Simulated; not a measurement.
Polarisabilities and homonuclear dispersion coefficients (atomic units). Level of theory: scalar-relativistic Kohn-Sham, LDA (Slater exchange, Perdew-Wang correlation), spin-unpolarised, spherical densities, finite nucleus; Fermi nuclear charge, rms radius of each element as measured or else 0.836 A^(1/3) + 0.57 fm (a radial shooting solver on a logarithmic mesh with Libxc functionals). Response by self-consistent Sternheimer equations with the Hartree and adiabatic LDA kernel, the relativistic mass of each level held fixed and spin-orbit coupling left out. For heavy and open-shell atoms this level of theory can miss by tens of per cent. "Uncoupled" leaves out the induced potential. Quadrupole and octupole values are given only where no p, d or f shell is open.

| species | configuration | alpha1 (bohr^3) | alpha1, uncoupled | alpha2 (bohr^5) | alpha3 (bohr^7) | C6 | C8 | recommended alpha1 |
|---|---|---|---|---|---|---|---|---|
| Bk | [Rn] 5f9 7s2 | 122.1 | 233.0 | - | - | 1791 | - | 125 +/- 25 |
| W+ | [Xe] 4f14 5d4 6s1 | 34.82 | 61.35 | - | - | 298.0 | - | - |
| Bi | [Hg] 6p3 | 58.82 | 88.85 | - | - | 712.8 | - | 48 +/- 4 |
| Mg | [Ne] 3s2 | 71.01 | 121.3 | 863.1 | 16580 | 618.3 | 43350 | 71.2 +/- 0.4 |

Recommended values: Schwerdtfeger and Nagle, table of static dipole polarisabilities (2023 update), measured or computed.

Beside tabulated values, note that spin-unpolarised runs miss the spin-polarisation part of the exchange energy of open shells.

Timing: 4 timed runs behind this needed 0.18 to 1.1 s of wall time each, on one thread (processor not recorded).
